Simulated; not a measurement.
Reactions of CH6AlNSi (`C[N]1[AlH][SiH2]1`).

Isolated molecules relaxed with PBE0-D4/def2-TZVP; ΔE leaves out vibrations. CCSD(T)/CBS adds triple-zeta CCSD(T) − MP2 to the extrapolated MP2 energy (def2 sets, frozen cores). This one scheme is used for every species, atoms too. No spin–orbit coupling; open shells (•) take unrestricted orbitals. Spin–orbit coupling would lower the free atoms: a little for Al, C, Si. One conformer a species, not always the lowest.

(1) Order these by ΔE at CCSD(T)/CBS, lowest first. (An estimate is asked.)
A. `C[N]1[AlH][SiH2]1` + `CB(N)O` → `CNB(C)O` + `[NH]1[AlH][SiH2]1`
B. `C[N]1[AlH][SiH2]1` → `[CH2]` (triplet) + `[NH]1[AlH][SiH2]1`
C. `C[N]1[AlH][SiH2]1` + `O[Si]Cl` → `CO[Si]Cl` + `[NH]1[AlH][SiH2]1`
D. `C[N]1[AlH][SiH2]1` → `[SiH3][N]1[CH2][AlH]1`
E. `C[N]1[AlH][SiH2]1` → Al• + C• + 6 H• + N• + Si•

Largest T1 diagnostic: 0.018, for Al•.

## Answers

(1) A (+7.7 kJ/mol), C (+18.6 kJ/mol), D (+37.0 kJ/mol), B (+402.2 kJ/mol), E (+3244.6 kJ/mol).

Wall-clock times of runs on species here: PBE0-D4/def2-TZVP vibrational analysis (7 runs), 1.9 s to 3.4 min each. They ran on 2 threads of AMD EPYC 7R13 or Arm Neoverse V1 (where recorded). Some shared hosts; development build.
